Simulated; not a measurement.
Calculated with an electronic-structure code (gas phase, PBE0-D4/def2-TZVP geometries, no zero-point term in ΔE). CCSD(T)/CBS adds triple-zeta CCSD(T) − MP2 to the extrapolated MP2 energy (def2 sets, frozen cores). DFT in def2-TZVPP. Each species was taken in one conformer, which may not be the lowest.

Reaction (redistribution): `[NH2][AlH][Cl]` + `BS[C]1=[CH][AlH]1` → `B[S][AlH][NH2]` + `Cl[C]1=[CH][AlH]1`

`[NH2][AlH][Cl]`:

```xyz
6

N    -0.095   -0.978    0.126
Al    0.218    0.741   -0.046
Cl   -1.340    1.942   -0.777
H     0.577   -1.646    0.466
H    -0.966   -1.432   -0.099
H     1.606    1.372    0.328
```

`BS[C]1=[CH][AlH]1`:

```xyz
9

B     0.685   -2.058    0.576
S    -0.858   -1.209    0.534
C    -0.471    0.390   -0.056
C    -1.329    1.433   -0.270
Al    0.416    1.898   -0.692
H     1.687   -1.509    0.236
H     0.653   -3.189    0.955
H    -2.405    1.462   -0.114
H     1.620    2.781   -1.169
```

`B[S][AlH][NH2]`:

Z-matrix (Å, degrees):
```
B
S 1 1.780
H 1 1.193 2 117.1
H 1 1.194 2 122.6 3 180.0
Al 2 2.213 1 101.4 3 180.0
N 5 1.758 2 121.6 1 -0.0
H 5 1.576 2 118.2 1 180.0
H 6 1.007 5 123.2 2 -180.0
H 6 1.006 5 126.1 2 -0.0
```

`Cl[C]1=[CH][AlH]1`:

Cartesian coordinates in Å:
```
Cl -1.676 1.454 1.100
C -0.426 0.483 0.427
C -0.486 -0.330 -0.660
Al 1.206 -0.347 0.120
H -1.330 -0.527 -1.316
H 2.712 -0.733 0.329
```

| level | ΔE (kcal/mol) | difference from CCSD(T)/CBS |
| --- | --- | --- |
| PBE-D4 | 20.6 | -1.7 |
| revPBE-D4 | 20.7 | -1.6 |
| B97M-V | 22.5 | 0.2 |
| CAM-B3LYP-D4 | 22.8 | 0.5 |
| LC-ωPBE | 22.1 | -0.2 |
| MP2/def2-SVP | 24.0 | 1.7 |
| SCS-MP2/def2-TZVPP | 22.7 | 0.4 |
| CCSD/def2-TZVPP | 22.5 | 0.2 |
| HF/def2-QZVPP | 24.2 | 1.9 |
| CCSD/CBS(def2) | 22.6 | 0.3 |
| CCSD(T)/CBS | 22.3 | 0 |

Task: What do rigid-rotor, harmonic-oscillator terms from PBE0-D4/def2-TZVP frequencies (298.15 K, 1 bar) make of the CCSD(T)/CBS value? (Best estimate.)

Result: The calculation gave: ΔZPE = -0.3 kcal/mol, ΔH = +22.1 kcal/mol, ΔS = 8 J/(mol·K), ΔG = +21.6 kcal/mol. Modes under 50 cm⁻¹ make the entropy rough.

Largest T1 diagnostic among the species: 0.016.

From BLYP to BHLYP (50 % exact exchange), in def2-TZVPP and without D4, ΔE moves by +1.8 kcal/mol. At CCSD(T), def2-SVP lies +0.9 kcal/mol from the extrapolated value and def2-TZVPP −0.1 kcal/mol.

CCSD(T)/CBS has its own doubt, a few kJ/mol and more with outer-core shells, so smaller differences from it don't rank the levels.

Wall times of runs on species here (6 to 9 atoms): CCSD(T)/def2-SVP single point (4 runs), 0.5 to 4.8 s each; PBE0-D4/def2-TZVPP single point (4 runs), 1.1 to 5.5 s each; revPBE-D4/def2-TZVPP single point (4 runs), 1.9 to 9 s each; B97M-V/def2-TZVPP single point (4 runs), 5 to 16 s each; CCSD(T)/def2-TZVPP single point (4 runs), 6 s to 2.2 min each; PBE0-D4/def2-TZVP vibrational analysis (4 runs), 23 s to 3.9 min each. They ran on 2 threads of Arm Neoverse V1 or Arm Neoverse V2 (where recorded). Some hosts were shared with other jobs. The program was a development build.
